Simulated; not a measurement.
Isoelectronic series with 27 electrons, each ion in its NIST ground configuration. Method: Dirac Kohn-Sham, PBE, spin-unpolarised, spherical densities, finite nucleus; open shells fill j = l - 1/2 first; Fermi nuclear charge, rms radius of each element as measured or else 0.836 A^(1/3) + 0.57 fm; computed with a radial shooting solver on a logarithmic mesh with Libxc functionals. Total energies (hartree) and orbital eigenvalues (eV) (* marks an orbital that is empty in some or all of the ions):

| ion | configuration | E (hartree) | 4s1/2* | 3d5/2 | 3d3/2 | 3p3/2 |
|---|---|---|---|---|---|---|
| Co | [Ar] 3d7 4s2 | -1393.18236 | -5.4674 | -8.1025 | -8.2945 | -64.9798 |
| Zn3+ | [Ar] 3d9 | -1793.55040 | -35.5522 | -50.5417 | -50.9369 | -124.0051 |
| As6+ | [Ar] 3d9 | -2250.24725 | -87.7034 | -136.0460 | -136.8441 | -228.6551 |
| Kr9+ | [Ar] 3d9 | -2763.36488 | -157.2397 | -251.8244 | -253.2490 | -363.8997 |
| Mo15+ | [Ar] 3d9 | -3961.01337 | -346.4675 | -568.7576 | -572.3905 | -720.7128 |
| Rh18+ | [Ar] 3d9 | -4647.00824 | -466.0288 | -768.9566 | -774.3362 | -941.5209 |
| Cd21+ | [Ar] 3d9 | -5392.29163 | -602.3509 | -996.6921 | -1004.372 | -1190.471 |
| Sb24+ | [Ar] 3d9 | -6197.89513 | -755.6215 | -1251.858 | -1262.499 | -1467.586 |
| Xe27+ | [Ar] 3d9 | -7064.96512 | -926.0804 | -1534.390 | -1548.769 | -1772.943 |
| La30+ | [Ar] 3d9 | -7994.7912 | -1114.016 | -1844.253 | -1863.272 | -2106.650 |
| Nd33+ | [Ar] 3d9 | -8988.8015 | -1319.761 | -2181.429 | -2206.127 | -2468.846 |
| Eu36+ | [Ar] 3d9 | -10048.5462 | -1543.693 | -2545.913 | -2577.478 | -2859.693 |
| Dy39+ | [Ar] 3d9 | -11175.8343 | -1786.245 | -2937.712 | -2977.490 | -3279.373 |
| Tm42+ | [Ar] 3d9 | -12372.6614 | -2047.907 | -3356.840 | -3406.346 | -3728.085 |
| Hf45+ | [Ar] 3d9 | -13641.1187 | -2329.207 | -3803.318 | -3864.252 | -4206.049 |
| Re48+ | [Ar] 3d9 | -14983.7710 | -2630.770 | -4277.172 | -4351.424 | -4713.501 |
| Pt51+ | [Ar] 3d9 | -16403.2745 | -2953.266 | -4778.433 | -4868.103 | -5250.693 |
| Tl54+ | [Ar] 3d9 | -17902.7379 | -3297.465 | -5307.137 | -5414.542 | -5817.894 |
| Po57+ | [Ar] 3d9 | -19485.5403 | -3664.214 | -5863.321 | -5991.013 | -6415.391 |
| Fr60+ | [Ar] 3d9 | -21155.5004 | -4054.466 | -6447.029 | -6597.805 | -7043.487 |
| Th63+ | [Ar] 3d9 | -22917.2382 | -4469.340 | -7058.300 | -7235.219 | -7702.496 |
| Np66+ | [Ar] 3d9 | -24776.3329 | -4910.159 | -7697.174 | -7903.568 | -8392.745 |
| Cm69+ | [Ar] 3d9 | -26737.5910 | -5378.171 | -8363.708 | -8603.203 | -9114.597 |

Run times: 23 timed runs behind this took 0.11 to 0.13 s of wall time each (median 0.12 s), on one thread (processor not recorded).
